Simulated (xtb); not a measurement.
H3AlCl3N, triplet, at a GFN2-xTB geometry (such geometries of metal compounds can be far from the true shape) (a higher spin typed on purpose: for a closed-shell molecule this is an excited state). Base run: xtb with GFN0-xTB.

The xtb input:
```
$ xtb mol.xyz --gfn 0 --uhf 2 --json

# file mol.xyz
8

Al     0.44995429     0.59677202    -0.08863490
Cl     2.38441460    -0.05748268     0.40984578
Cl    -0.93904492    -0.57811411     1.26390162
Cl    -1.91807668     0.92714253    -0.65788456
N      0.22167106    -1.18354875    -1.54703888
H     -0.72345326    -1.33971007    -1.88885281
H      0.52244395    -2.02105922    -1.05035149
H      0.83592499    -1.06870318    -2.34893809
```

Each row names what was changed in the base input (with any setting that the change needs).

| change | ΔE vs base (mEh) |
|---|---|
| base | 0.000 |
| acc = 0.1 | 0.000 |
| file = coord | 0.000 |
| etemp = 5000 | -16.482 |
